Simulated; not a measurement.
Question: Species: Og. Configuration: [Rn] 5f14 6d10 7s2 7p6 (a chosen configuration; the ground configuration is not known). Method: Dirac Kohn-Sham, PBE, spin-unpolarised, spherical densities, finite nucleus; Fermi nuclear charge, rms radius 6.14 fm (estimated from 0.836 A^(1/3) + 0.57 fm); computed with a radial shooting solver on a logarithmic mesh with Libxc functionals. Some entries of the table are withheld. Estimate them.

orbital  occ.  eigenvalue (eV)  <r> (bohr)
1s1/2       2        -221553.1    0.008827
2s1/2       2        -46272.02     0.03613
2p1/2       2        -45389.36     0.02738
2p3/2       4        -30614.74     0.04195
3s1/2       2        -12565.55     0.09677
3p1/2       2        -12072.57     0.08867
3p3/2       4        -8466.440      0.1147
3d3/2       4        -7633.820     0.09740
3d5/2       6        -7064.146      0.1042
4s1/2       2              (1)      0.2079
4p1/2       2              (2)      0.2025
4p3/2       4              (3)      0.2492
4d3/2       4              (4)      0.2400
4d5/2       6              (5)      0.2518
4f5/2       6              (6)         (7)
4f7/2       8              (8)         (9)
5s1/2       2        -1021.462      0.4077
5p1/2       2        -901.5840      0.4112
5p3/2       4        -590.3730      0.4998
5d3/2       4             (10)      0.5221
5d5/2       6             (11)      0.5467
6s1/2       2        -218.1422      0.8061
6p1/2       2        -170.9634      0.8451
5f5/2       6        -157.1090      0.6061
5f7/2       8        -147.3183      0.6202
6p3/2       4         -96.5754       1.056
6d3/2       4         -39.1676       1.262
6d5/2       6         -32.2196       1.344
7s1/2       2         -26.9881       1.808
7p1/2       2         -14.6305       2.090
7p3/2       4          -5.4939       2.976

Answer: 
(1) 4s1/2 eigenvalue (eV): -3698.436
(2) 4p1/2 eigenvalue (eV): -3442.598
(3) 4p3/2 eigenvalue (eV): -2396.704
(4) 4d3/2 eigenvalue (eV): -1986.457
(5) 4d5/2 eigenvalue (eV): -1828.632
(6) 4f5/2 eigenvalue (eV): -1292.782
(7) 4f5/2 <r> (bohr): 0.2306
(8) 4f7/2 eigenvalue (eV): -1245.552
(9) 4f7/2 <r> (bohr): 0.2361
(10) 5d3/2 eigenvalue (eV): -412.6060
(11) 5d5/2 eigenvalue (eV): -370.4956

The calculation behind this needed 0.18 s of wall time on one thread (processor not recorded).
